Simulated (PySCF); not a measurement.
Molecule: SMILES c1(Br)cccc(F)c1, C6H4BrF.

Atom-mapped SMILES (the numbers label the heavy atoms): `[F:1][c:2]1[cH:3][cH:4][cH:5][c:6]([Br:7])[cH:8]1`. Each H is labelled by its parent atom.

Geometry PBE0-D3(BJ)/def2-SVP throughout; GIAO in PySCF 2.14, gas phase, one conformer, non-relativistic; equivalent atoms averaged; basis pcSseg-1.

Q: How do the absolute shieldings σ depend on the functional? (a selection of nuclei; ppm; last column core-seconds on 1 thread of an Arm Neoverse V1, shared host; the GGAs took longer than the global hybrids here, which isn't the general rule, and the cause wasn't traced)

A: 
| functional | kind | F1 | C2 | C6 | C4 | C5 | C3 | Br7 | H(C4) | H(C8) | core-s |
| --- | --- | --- | --- | --- | --- | --- | --- | --- | --- | --- | --- |
| PBE | GGA | 259.6 | 10.6 | 36.9 | 47.2 | 49.7 | 63.9 | 1890.6 | 24.02 | 24.10 | 32 |
| BP86 | GGA | 262.6 | 10.1 | 36.2 | 46.9 | 49.4 | 63.5 | 1889.4 | 24.10 | 24.16 | 32 |
| KT2 | GGA | 267.8 | 22.1 | 49.4 | 58.7 | 60.0 | 74.4 | 1941.3 | 24.18 | 24.18 | 30 |
| KT3 | GGA | 268.4 | 23.7 | 50.0 | 59.3 | 60.6 | 74.6 | 1934.8 | 24.31 | 24.36 | 33 |
| B97-D | GGA | 269.8 | 14.2 | 39.2 | 50.4 | 52.7 | 66.5 | 1887.4 | 24.32 | 24.38 | 32 |
| PBE0 | global hybrid | 285.0 | 14.1 | 40.3 | 48.7 | 51.4 | 65.3 | 1994.1 | 23.91 | 23.96 | 25 |
| B97-2 | global hybrid | 286.1 | 16.7 | 42.3 | 51.1 | 53.7 | 67.3 | 1980.1 | 24.09 | 24.14 | 22 |
| BHandHLYP | global hybrid | 308.0 | 11.8 | 37.0 | 45.5 | 48.3 | 62.4 | 2053.6 | 24.09 | 24.07 | 23 |
| wB97X-D | range-separated hybrid | 293.7 | 12.9 | 40.4 | 47.3 | 50.3 | 64.0 | 2007.7 | 24.00 | 24.05 | 30 |

Q: Which nucleus among those listed moves most, in ppm?

A: Br7 (bromine bonded to C): from 1887.4 ppm with B97-D to 2053.6 ppm with BHandHLYP. The smallest spread is 0.41 ppm, at H(C4). Proton shifts span only some 12 ppm, so a few tenths of a ppm matter as much there as several ppm in carbon.

Relativistic effects, spin–orbit coupling among them, are left out; they matter for Br and for the light atoms bonded to it.
